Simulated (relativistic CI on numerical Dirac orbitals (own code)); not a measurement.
# Slater and spin-orbit integrals, Fm XX

These numbers are calculated, not measured: Dirac-Coulomb-Breit CI, KLI orbitals optimised for each configuration, model QED (radiative potential, 1s self-energy scaled to tabulated hydrogen-like ionisation energies), unscaled Slater integrals (own radial code, finite nucleus).

Slater integrals F^k, G^k are unscaled and averaged over j, outside the closed core [Xe] 4f14; ζ comes from projecting the Hamiltonian with its Breit term on Σ l·s of the shell.

- 5d10 5f 6s2: ζ(5f) = 7196.1 cm⁻¹; <r>(5f) = 0.8004, <r^2>(5f) = 0.7282 (bohr units).
- 5d10 5f2 6s: F^2(5f,5f) = 128180, F^4(5f,5f) = 86900, F^6(5f,5f) = 65177, ζ(5f) = 7069.3, G^3(5f,6s) = 51869 cm⁻¹; <r>(5f) = 0.8036, <r^2>(5f) = 0.7339, <r>(6s) = 1.038, <r^2>(6s) = 1.194 (bohr units).
- 5d10 6s2 6p: ζ(6p) = 180960 cm⁻¹; <r>(6p) = 1.146, <r^2>(6p) = 1.46 (bohr units).

In this model ζ of a weakly bound d, f or g electron outside closed shells comes out too small, for d by up to a factor of two or three and at times with the wrong sign; that of an outer p electron is too small as well.

Averages of the first 10 configurations, taken without configuration mixing, which lowers the lowest level and can move excited configurations by several eV; other configurations of the list can lie among them:

```tsv
Configuration	Parity	States	Average energy above the lowest level (eV)
5d10 5f 6s2	odd	14	2.0
5d10 5f2 6s	even	182	23.7
5d10 6s2 6p	odd	6	33.1
5d10 5f 6s 6p	even	168	54.6
5d10 6s 6p2	even	30	87.7
5d10 5f 6s 6d	odd	280	119.2
5d10 6s2 5g	even	18	139.6
5d9 5f2 6s2	even	910	156.1
5d10 6s2 6d	even	10	99.6
5d10 5f 6s 6f	even	392	180.4
```

The run behind this took 2.5 s of wall time on one thread of Intel Xeon Platinum 8375C (Ice Lake). The host was shared with other jobs.
